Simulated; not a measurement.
Question: Charge is removed step by step from the 2p down level of the potassium ion K2+, starting from [He] 2s2 2p(up 3, down 3) 3s2 3p5. All-electron calculation, scalar-relativistic Kohn-Sham, PBE, spin-polarised, spherical densities, point nucleus; open shells are filled with parallel spins first. Program: a radial shooting solver on a logarithmic mesh with Libxc functionals. At the starting occupation the eigenvalue is -303.34 eV. Estimate the energy to remove one whole electron from this level, the eigenvalue at the end, and how far E(n) bends from a straight line.

Answer: Delta-SCF 326.16 eV; final eigenvalue -349.57 eV; the deviation from the straight line is -5.780 eV at 0.5 electron removed, the largest on the grid computed. Slater's transition state (half an electron removed) gives 326.12 eV. Integrating minus the eigenvalue over the occupation (Janak's theorem) gives 326.23 eV. In this scalar-relativistic scheme the density is built from large components alone, so the theorem holds only approximately. The mean slope of the eigenvalue, de/dn, is 46.2 eV per electron.

Time and hardware: 5 timed runs behind this needed 0.12 s of wall time each, on one thread (processor not recorded).
